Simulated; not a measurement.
CH$_{6}$BNO (`BNCO`) from Hartree–Fock to CCSD(T)

Z-matrix (Å, degrees):
```
C
N 1 1.438
O 1 1.402 2 112.7
H 1 1.095 2 107.2 3 -123.9
H 1 1.093 2 110.7 3 117.5
B 2 1.387 1 126.3 3 115.7
H 2 1.010 1 113.3 3 -62.8
H 3 0.962 1 107.9 2 -61.5
H 6 1.198 2 118.5 1 0.6
H 6 1.196 2 119.2 1 -179.3
```

Total charge 0; spin multiplicity 1. The structure was optimised at the PBE0-D4/def2-TZVP level. It is one conformer, not always the lowest. Frozen core, restricted reference, the Gaussian-basis code of the program. CBS rows extrapolate triple and quadruple zeta; past MP2 they add the triple-zeta difference.

| basis | HF (Eh) | MP2 corr. | CCSD corr. | (T) | CCSD(T) total |
| --- | --- | --- | --- | --- | --- |
| def2-SVP | -195.23473 | -0.58378 | -0.62548 | ? | ? |
| def2-TZVPP | -195.46414 | ? | ? | -0.02848 | ? |
| def2-QZVPP | -195.47369 | -0.78235 | – | – | – |
| CBS(def2) | ? | -0.82101 | -0.85264 | as TZ | ? |

Problem. Fill in the withheld values. (Estimate.)

Solution. The program gave: def2-SVP (T): -0.01640; def2-SVP CCSD(T) total: -195.87661; def2-TZVPP MP2 corr.: -0.73016; def2-TZVPP CCSD corr.: -0.76179; def2-TZVPP CCSD(T) total: -196.25441; CBS(def2) HF (Eh): -195.47500; CBS(def2) CCSD(T) total: -196.35612.

Wall-clock times of runs on this molecule (10 atoms): PBE0-D4/def2-SVP single point, 1.1 s; CCSD(T)/def2-SVP single point, 3.3 s; PBE0-D4/def2-TZVP relaxation, 27 s; PBE0-D4/def2-TZVP vibrational analysis, 1.9 min. They ran on 2 threads of Arm Neoverse V1. The hosts were shared, so the times are rough. The program was a development build.
